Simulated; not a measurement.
Ir, quartet (core potentials on Ir).

Input for the program:
Input:
```yaml
crystal:
  periodic: [false, false, false]
  atoms:
    - {symbol: Ir, position_ang: [0.00000000, 0.00000000, 0.00000000]}
basis:
  gaussian:
    orbitals: def2-QZVPP.json
hamiltonian:
  xc: pbe
magnetization: {spin_polarized: true, initial_magnetization: 3}
```
The basis file holds def2-QZVPP in the JSON format of the Basis Set Exchange.

### Question
What does this run give for the <S^2>, total energy, number of basis functions?

### Answer

```
Quantity                            Value
-------------------------  --------------
<S^2>                               3.751
total energy               -104.275719 Ha
number of basis functions              88
```
